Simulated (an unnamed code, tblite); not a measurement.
Forces on cis-Ag(acnacMe)2 (C12H20AgN2O2) at its PBE-D4/def2-SVP geometry. Charge 0, multiplicity 2.

In the def2 sets Ag takes a core potential; there is no spin–orbit coupling. The xTB rows come from tblite. Single mean-field runs in def2-TZVP are fitted with def2-universal-jkfit. Another isomer (doublet) lies 0.50 eV lower at PBE0-D4/def2-TZVP; other spin states weren't run for this one.

GFN1-xTB (tblite), largest force 1.38 eV/Å:

```xyz
37
positions Å, forces eV/Å
Ag    0.023    0.071   -0.183    0.015    0.045   -0.106
C    -2.025    1.996   -1.531    0.529   -0.460    0.262
C    -2.394    2.827   -2.749   -0.093    0.249   -0.387
C    -2.898    1.974   -0.431    0.290   -0.128   -0.097
C    -2.750    1.269    0.797    0.437   -0.281    0.038
C    -3.902    1.485    1.775   -0.243    0.001    0.297
C    -1.723   -0.172    2.423   -0.050   -0.359    0.791
C     2.510   -0.552   -1.957   -0.623    0.188    0.371
C     3.232   -0.330   -3.275    0.205    0.083   -0.415
C     3.098   -1.381   -0.988   -0.273    0.182   -0.047
C     2.598   -1.722    0.301   -0.460    0.215    0.118
C     3.509   -2.662    1.087    0.168   -0.228    0.259
C     1.080   -1.738    2.164   -0.171   -0.300    0.799
N    -1.731    0.479    1.129   -0.820    0.693   -0.384
N     1.455   -1.299    0.835    0.955   -0.299   -0.548
O    -0.915    1.375   -1.635   -1.212    0.604    0.275
O     1.394    0.061   -1.858    1.172   -0.731    0.054
H    -1.589    3.564   -2.947   -0.419   -0.394    0.186
H    -3.356    3.357   -2.629    0.485   -0.278   -0.039
H    -2.447    2.167   -3.640    0.005    0.295    0.529
H    -3.809    2.577   -0.530    0.390   -0.262    0.051
H    -3.553    1.935    2.727   -0.111   -0.183   -0.552
H    -4.655    2.164    1.338    0.339   -0.297    0.180
H    -4.412    0.533    2.027    0.284    0.466   -0.230
H    -0.837    0.137    3.016   -0.422    0.000   -0.403
H    -2.618    0.046    3.038    0.427   -0.095   -0.319
H    -1.668   -1.275    2.309   -0.091    0.558   -0.119
H     2.580   -0.657   -4.110    0.320    0.120    0.500
H     4.196   -0.870   -3.330   -0.492    0.265    0.050
H     3.410    0.756   -3.416   -0.090   -0.577    0.156
H     4.065   -1.823   -1.258   -0.416    0.186    0.124
H     2.997   -3.613    1.340    0.217    0.504   -0.223
H     4.408   -2.910    0.496   -0.400    0.118    0.249
H     3.847   -2.206    2.040   -0.175   -0.147   -0.547
H     0.112   -2.282    2.143    0.503    0.238   -0.173
H     1.820   -2.411    2.638   -0.347    0.332   -0.250
H     0.949   -0.870    2.843    0.169   -0.322   -0.449
```

GFN2-xTB (tblite), largest force 1.16 eV/Å:

```
Ag 0.061 0.183 -0.443
C 0.353 -0.356 0.263
C -0.169 0.290 -0.377
C 0.205 -0.136 0.025
C 0.243 -0.143 -0.003
C -0.330 0.087 0.235
C -0.141 -0.210 0.593
C -0.441 0.098 0.341
C 0.280 0.040 -0.418
C -0.220 0.095 0.061
C -0.249 0.127 0.041
C 0.275 -0.254 0.178
C -0.022 -0.277 0.582
N -0.753 0.591 -0.260
N 0.850 -0.307 -0.409
O -1.004 0.406 0.417
O 0.917 -0.670 0.238
H -0.462 -0.427 0.168
H 0.548 -0.315 -0.042
H 0.013 0.346 0.553
H 0.518 -0.338 0.047
H -0.119 -0.179 -0.585
H 0.407 -0.362 0.227
H 0.288 0.492 -0.254
H -0.466 -0.020 -0.374
H 0.439 -0.114 -0.290
H -0.109 0.581 -0.073
H 0.362 0.152 0.520
H -0.555 0.298 0.058
H -0.098 -0.630 0.135
H -0.547 0.254 0.145
H 0.233 0.523 -0.247
H -0.483 0.138 0.310
H -0.171 -0.148 -0.581
H 0.537 0.228 -0.131
H -0.367 0.327 -0.220
H 0.177 -0.373 -0.429
```

PBE-D4/def2-TZVP (unnamed code), largest force 0.39 eV/Å:

```
Ag -0.005 -0.015 0.037
C -0.179 0.010 0.182
C 0.012 0.087 -0.186
C -0.002 0.023 -0.039
C 0.105 -0.047 -0.031
C -0.160 0.026 0.143
C -0.066 -0.137 0.354
C 0.131 -0.153 0.158
C 0.040 0.068 -0.189
C 0.013 0.011 -0.042
C -0.099 0.065 -0.013
C 0.125 -0.132 0.117
C -0.033 -0.156 0.351
N -0.157 0.177 -0.161
N 0.208 -0.027 -0.195
O -0.063 0.049 -0.021
O 0.071 -0.026 -0.033
H -0.214 -0.183 0.068
H 0.250 -0.150 -0.006
H -0.001 0.163 0.240
H 0.260 -0.168 0.021
H -0.076 -0.114 -0.253
H 0.212 -0.176 0.093
H 0.139 0.239 -0.078
H -0.234 -0.052 -0.180
H 0.230 -0.054 -0.162
H -0.027 0.298 -0.006
H 0.171 0.067 0.224
H -0.257 0.131 0.040
H -0.034 -0.283 0.052
H -0.274 0.128 0.070
H 0.120 0.250 -0.076
H -0.244 0.080 0.136
H -0.093 -0.104 -0.252
H 0.264 0.139 -0.032
H -0.189 0.175 -0.125
H 0.055 -0.210 -0.205
```

Wall time with 37 atoms in the input: PBE-D4/def2-TZVP single point in the unnamed code, 31 s on one NVIDIA H100 GPU, with 2 threads of AMD EPYC 7R13. The hosts and some GPUs were shared, and the unnamed code was a development build.
